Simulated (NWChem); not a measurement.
|  | SMILES | formula | geometry optimised at |
|---|---|---|---|
| A | C=[CH][AlH2] | C2H5Al | PBE0/def2-SVP |
| B | [OH][InH][F] | InH2OF | PBE0/def2-SVP |
| C | C=[CH][InH2] | C2H5In | PBE0/def2-SVP |
| D | [OH][InH2] | InH3O | PBE0/def2-SVP |

Rank by lowest singlet excitation energy, lowest first, as NWChem gives it at CAM-B3LYP/def2-SVPD, TDA; def2 core potentials past Kr. Flexible species stand in one conformer each, which need not be the lowest.

C (4.56 eV), A (5.06 eV), D (5.46 eV), B (5.99 eV)
